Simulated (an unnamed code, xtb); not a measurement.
One start relaxed at several levels (xtb for GFN2-xTB, else the unnamed code in def2-TZVP; correlated levels with the program's default frozen cores; the unnamed code runs restricted): [SH3]+, start shape: trigonal planar.

```xyz
4

S      0.0000     0.0000     0.0000
H     -0.0736     1.0255    -0.9413
H     -1.1095    -0.3047     0.7868
H      1.1830    -0.7207     0.1544
```
Charge +1, spin multiplicity 1.

The start has about D3h symmetry, which a relaxation tends to keep; saddle points are then followed down their imaginary modes, and whether a run stops on one can hang on numerical noise. Bonds are judged by distance (1.2 times the sum of covalent radii, 1.32 for bridging hydrogen, 1.5 where pieces are held stiffly; atoms across a flat four-ring of two O, N, S or halogen bridges, and doubly bridged s-block atoms, are not joined).

```csv
level,first stationary point,lowering from it (kcal/mol),final structure,point group,S–H bonds (Å),lowest mode (cm⁻¹),"rough cost (core-s, shared machine)"
GFN2-xTB,"first-order saddle, 1376i cm⁻¹",36.0,"same bonds, pyramidal, angles summing to 281°",C3v,1.355,1037,-
HF,"first-order saddle, 1216i cm⁻¹",32.2,"same bonds, pyramidal, angles summing to 289°",C3v,1.339,1144,10
r2SCAN,"first-order saddle, 1067i cm⁻¹",30.4,"same bonds, pyramidal, angles summing to 281°",C3v,1.358,1050,30
MP2,"first-order saddle, 1109i cm⁻¹",30.8,"same bonds, pyramidal, angles summing to 284°",C3v,1.351,1071,20
CCSD(T),"first-order saddle, 1125i cm⁻¹",31.5,"same bonds, pyramidal, angles summing to 284°",C3v,1.356,1074,70
```
